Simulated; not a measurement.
Input (RI-MP2/def2-QZVPPD): A basis named .json is the Basis Set Exchange file of that set.

Input:
```yaml
crystal:
  periodic: [false, false, false]
  atoms:
    - {symbol: Au, position_ang: [-0.00000000, -0.00000000, -1.27682546]}
    - {symbol: Au, position_ang: [0.00000000, 0.00000000, 1.27682546]}
basis:
  gaussian:
    orbitals: def2-QZVPPD.json
    fitting: {mean_field: def2-universal-jkfit, correlation: def2-QZVPPD-RIFIT.json}
total_charge: -1
magnetization: {spin_polarized: true, initial_magnetization: 1}
correlation: {method: mp2, electrons: outside_noble_gas}
```

Output:

```
WARN dft: RAYON_NUM_THREADS=1 ignored (pool sized by the plan → 1); use --threads N
Functional definition: HF
integrals: 0.14 GiB planned
494 factors; integrals over basis functions are off by at most 3.6e-1 eV
504 factors; integrals over basis functions are off by at most 3.6e-1 eV
mean field: 0.50 GiB planned
mean field evaluation 1: about -7336.7034 eV, gradient 6.2e0 eV
mean field evaluation 2: about -7337.0326 eV, gradient 4.0e0 eV
mean field evaluation 4: about -7337.1886 eV, gradient 7.4e-1 eV
mean field evaluation 8: about -7337.2177 eV, gradient 1.4e-6 eV
mean field -7337.21769260 eV, -269.6377768582 hartree, gradient 9.0e-7 eV, S^2 0.870752; 0 other end points of the search recorded, 0 dependent functions left out
8 core orbitals not correlated
reference -7337.21769260 eV, -269.6377768582 hartree; 12, 11 occupied and 156, 157 virtual orbitals, 504 factors
second order -23.93114286 eV of doubles, -0.00000000 eV of singles
Total energy: -7361.14883546 eV, -270.5172301372 hartree
```

The determinant is spin-contaminated: <S^2> is 0.87 against 0.75 for a pure state.
